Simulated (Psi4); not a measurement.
C₂H₅O, charge -1, singlet: the 2-hydroxyethyl carbanion ⁻CH₂CH₂OH, not the ethoxide ion, at the fixed geometry of neutral ethanol with one methyl hydrogen taken away, not relaxed as an anion (a gas-phase anion, which may not be bound at this level).

The Psi4 input:
```
memory 2 GB

molecule {
-1 1
C     1.12145800   -0.48206800    0.00000000
C    -0.04672300    0.47777600    0.00000000
O    -1.23680600   -0.30935500    0.00000000
H    -1.99334600    0.29984000    0.00000000
H    -0.00416600    1.12582200    0.88693300
H    -0.00416600    1.12582200   -0.88693300
H     1.08187600   -1.11892000    0.88588100
H     1.08187600   -1.11892000   -0.88588100
}

set {
  basis cc-pvdz
}

energy('r2scan')
print_variables()
```

### Question
Give the total energy at the level R2SCAN/cc-pVDZ (Psi4).

### Answer
-154.2580 Eh

### Question
Predict the number of basis functions from R2SCAN/cc-pVDZ.

### Answer
67

### Question
What is the nuclear repulsion energy at this geometry (the same for any method and all-electron basis)?

### Answer
75.0341 Eh

A gas-phase anion may not be bound at this level; its values then depend on the basis.
